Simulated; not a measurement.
Values are calculated unless marked as measured or tabulated.
Species: Ga4+. Configuration: [Ar] 3d9 (the NIST ground configuration).

Level of theory: scalar-relativistic Kohn-Sham, LDA (Slater exchange, Perdew-Wang correlation), spin-polarised, spherical densities, point nucleus; open shells are filled with parallel spins first (a radial shooting solver on a logarithmic mesh with Libxc functionals).

Energy parts (Ry):
part                       energy
total                 -3873.21115
kinetic                3937.86194
electron-nucleus      -9224.59517
Hartree                1555.45700
exchange-correlation   -141.93491

Orbitals (lengths in bohr, moments of r in powers of bohr):
orbital  occ.  eigenvalue (Ry)      <r>  <1/r>       <r^4>
1s up       1        -754.8625  0.04867  31.25  0.00002612
1s down     1        -754.8616  0.04867  31.25  0.00002612
2s up       1        -97.02750   0.2182  6.832    0.005473
2s down     1        -96.96870   0.2182  6.835    0.005465
2p up       3        -85.12546   0.1909  6.709    0.004023
2p down     3        -85.08023   0.1908  6.711    0.004016
3s up       1        -15.14653   0.6479  2.200      0.3766
3s down     1        -15.05106   0.6486  2.197      0.3786
3p up       3        -11.54203   0.6705  2.055      0.4807
3p down     3        -11.44860   0.6716  2.052      0.4848
3d up       5         -5.63352   0.7417  1.740       1.060
3d down     4         -5.54266   0.7459  1.733       1.093

The highest occupied level is 3d down at -75.412 eV. Summed over all electrons, <r^2> = 10.78 bohr^2, which gives a Langevin (diamagnetic) susceptibility term of -8.54 x 10^-6 cm^3/mol.

The calculation behind this took 0.16 s (wall time) on one thread (processor not recorded).
